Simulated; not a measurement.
Calculated with an electronic-structure code (gas phase, PBE0-D4/def2-TZVP geometries, no zero-point term in ΔE). CCSD(T)/CBS adds triple-zeta CCSD(T) − MP2 to the extrapolated MP2 energy (def2 sets, frozen cores). One conformer a species, not always the lowest. Close contacts that the SMILES don't draw, and that count in the energies: H···Al 2.00 Å in `C[SiH]([AlH2])N[SiH3]`.

Reaction (ligand exchange at the Si–N bond): `O/C(Cl)=N/[SiH3]` + `C[SiH](N)[AlH2]` → `C[SiH]([AlH2])N[SiH3]` + `N=C(O)Cl`

```csv
level,ΔE (kJ/mol)
MP2/def2-TZVPP,-22.4
CCSD/CBS(def2),-23.7
```

Question: What does CCSD(T)/CBS give? (Estimate.)

Answer: the program gave: -25.4 kJ/mol. The listed levels differ from it by 3.0, 1.7 kJ/mol.

Largest T1 diagnostic among the species: 0.013.

In def2-TZVPP, CCSD(T) changes the Hartree–Fock value by −17.4 kJ/mol (the triples alone add −1.7 kJ/mol) and MP2 changes it by −14.1 kJ/mol. The D4 term adds −6.5 kJ/mol with B3LYP and −3.5 kJ/mol with PBE0; it sums over pairs of atoms, weighted by their polarisabilities, and B3LYP, whose exchange is more repulsive, gets the larger term.

CCSD(T)/CBS has its own doubt, a few kJ/mol and more with outer-core shells, so smaller differences from it don't rank the levels.

B3LYP here is the variant with VWN-RPA as its local correlation; programs differ in this.

Wall-clock times of runs on species here (6 to 15 atoms): PBE0-D4/def2-TZVPP single point (4 runs), 2 to 3 s each on 2 to 4 threads, plus one NVIDIA H100 GPU for one of the runs; PBE0-D4/def2-TZVP vibrational analysis (2 runs), 58 s to 2 min each on 2 to 4 threads. They ran on AMD EPYC 7R13 or Arm Neoverse V1. The hosts and some GPUs were shared with other jobs. The program was a development build.
